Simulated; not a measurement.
Basis sets compared for Ti(NMeEt)F3 (C3H8F3NTi). Total charge 0; singlet. Geometry PBE0-D4/def2-SVP. The program on 4 threads of Arm Neoverse V2 on a shared host; times are rough, and most runs start from earlier orbitals.

```xyz
16

Ti    0.272    0.326   -1.997
N    -0.240   -0.352   -0.374
C    -1.536   -0.847    0.013
C     0.800   -0.317    0.641
C     0.628    0.795    1.663
H    -1.467   -1.886    0.385
H    -1.994   -0.233    0.809
H    -2.216   -0.839   -0.851
H     0.849   -1.306    1.136
H     1.776   -0.201    0.133
H     1.452    0.780    2.392
H     0.628    1.775    1.161
H    -0.314    0.693    2.222
F     0.782    1.984   -1.724
F    -1.099    0.202   -3.069
F     1.679   -0.572   -2.541
```

The 6-31G sets use Cartesian d functions.

Binding counts from free atoms (Ti triplet, N quartet, C triplet, H doublet, F doublet) in the same basis, without a counterpoise term.

```tsv
level	functions	energy (Eh)	HOMO (eV)	LUMO (eV)	binding per atom (eV)	wall time
HF/STO-3G	61	-1304.9220	-7.56	8.98	4.00	0.4 s
HF/6-31G	108	-1319.4611	-10.58	2.03	2.80	1.1 s
PBE-D4/def2-SVP	169	-1321.9636	-5.84	-2.78	4.50	3.1 s
PBE0-D4/def2-SVP	169	-1321.9815	-7.28	-1.93	4.32	4.3 s
```

Task: Estimate the rows for PBE-D4/def2-TZVP (with forces), PBE0-D4/def2-TZVP.

Result: 
| level | functions | energy (Eh) | HOMO (eV) | LUMO (eV) | binding per atom (eV) | wall time |
| --- | --- | --- | --- | --- | --- | --- |
| PBE-D4/def2-TZVP (with forces) | 310 | -1322.6371 | -6.04 | -2.99 | – | 6 s |
| PBE0-D4/def2-TZVP | 310 | -1322.6506 | -7.37 | -1.96 | 4.27 | 9.5 s |
